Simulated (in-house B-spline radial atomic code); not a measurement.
## Solving the quasi-particle equation for 6s of At VI (At5+)

Configuration [Xe] 4f14 5d10 6s2, start PBE; correlation leaves out the 5 deepest shells. Computed with a B-spline radial code for spherical atoms: all electrons, scalar-relativistic (spin-free one-electron X2C), finite nucleus, each spin shell either full or empty, empty states to l = 9 with an (l + 1/2)⁻⁴ tail; G0W0 by contour deformation at full frequency.

At the mean-field level ε = -68.783 eV the matrix elements are Σx = -22.646 eV, v_xc = -19.165 eV and Σc(ε) = -2.864 eV, and the slope of the correlation self-energy is dΣc/dω = -0.0396. The quasi-particle energy solves E = ε + Σx − v_xc + Σc(E).

**Question.** What does the linearised equation give?

**Answer.** Z = 1/(1 − dΣc/dω) = 1/1.0396 = 0.9619. The first-order shift is Σx − v_xc + Σc(ε) = -22.646 − (-19.165) + (-2.864) = -6.345 eV, so E ≈ ε + Z × shift = -68.783 + 0.9619 × (-6.345) = -74.886 eV.

**Question.** How does that compare with the full solution and with static screening?

**Answer.** Solving the equation at full frequency dependence gives E = -74.898 eV, where Σc = -2.634 eV and the weight is 0.965; the linearised value is off by 12 meV. Leaving Z out would give -75.128 eV. Static COHSEX puts -4.899 eV in place of Σc and gives -77.163 eV, 2.26 eV deeper.

Timing: the run behind this took 15 s of wall time on one thread of Arm Neoverse N1. The host was shared with other jobs, which can slow a run.
